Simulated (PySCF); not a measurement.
# A survey of ¹⁹F NMR shifts

PySCF 2.14.0 with density-fitted response routines calculation with structure optimised with GFN2-xTB and σ from GIAO-PBE0/pcSseg-1; relativity neglected, isolated molecule, one computed conformer, rapidly exchanging positions averaged.

Shieldings were converted by a linear fit to measured shifts: ¹⁹F: δ = 146.13 − 0.903σ +14.6 on sp3 carbon (rms 6.0 ppm, 223 shifts, 7.0 ppm with the 5 outliers that the fit left out vs CFCl3, solution or neat liquid). Occasional misses reach two or three times the rms, and more in compound classes unlike the fitted ones.

(1) Give the ¹⁹F shifts of `Cn1ccc(F)c1`, `C[C@@H]1C=C(F)[Si@H](P)C1`, `CO[C@]1(C(F)(F)Cl)CO1`.

(2) Order these by ¹⁹F shift, lowest first.
A. C=C/C=C(\F)[Si@@H](C)P
B. C[C@@H]1C=C(F)[Si@@H](P)C1
C. Cn1ccc(F)c1
D. C=C/C=C(/F)[Si@@H](C)P

Results:

(1) 
```
                                                   compound                  environment  δ (ppm)
                                                Cn1ccc(F)c1                aryl fluorine   -167.4
                                  C[C@@H]1C=C(F)[Si@H](P)C1             vinylic fluorine   -126.9
[CH3:1][O:2][C@:3]1([C:4]([F:5])([F:6])[Cl:7])[CH2:8][O:9]1  F6: fluorine of a CF2 group    -56.3
[CH3:1][O:2][C@:3]1([C:4]([F:5])([F:6])[Cl:7])[CH2:8][O:9]1  F5: fluorine of a CF2 group    -62.3
```

(2) C (-167.4 ppm, aryl fluorine), B (-126.9 ppm, vinylic fluorine), A (-110.0 ppm, vinylic fluorine), D (-91.3 ppm, vinylic fluorine).

Timing: 7 timed runs behind this (PBE0/pcSseg-1 NMR shielding; inputs of 13 to 18 atoms) needed 15 to 50 s of wall time each (median 40 s), on one thread of Arm Neoverse N1 or Arm Neoverse V1 (where recorded). Some hosts were shared with other jobs.
